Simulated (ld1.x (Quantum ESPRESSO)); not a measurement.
PBE TM dataset for iodine, fully relativistic all-electron reference.

iodine, norm-conserving Troullier–Martins (Kleinman–Bylander form), made with ld1.x (Quantum ESPRESSO) 7.5 (PBE, fully relativistic). Core [Kr] 4d10, reference 5s2 5p5. Waves: 5s (bound): rc 1.70 bohr; 5d channel at 0.42 Ry: rc 2.20 bohr; 5p (bound): rc 2.15 bohr. Local part: the p channel. Core correction: Bessel-smoothed model core, default radius (core density twice the valence density).

Open shells are filled in proportion to 2j + 1 (rel_dist='average').

Calculated quality:

* Cutoffs needed: 30 Ry and 55 Ry (the cutoffs (Ry, on a coarse ladder) from which the occupation-weighted sum of valence levels, in a spherical-Bessel basis at the reference potential, stays within 10 and 1 mRy of its value at 400 Ry)
* Ghost test: no extra level below or beside the all-electron valence levels (s, d3/2, d5/2, p1/2, p3/2, f tested) (spherical-Bessel basis up to 400 Ry, 20 bohr box)
* Largest excitation error: +39 meV (all-electron minus pseudo) for 5s2 5p2, out of 7 test configurations

The potential misses its own reference levels by up to 0.7 eV.

Generation and tests took about 1.8 s on one core of a shared server CPU.
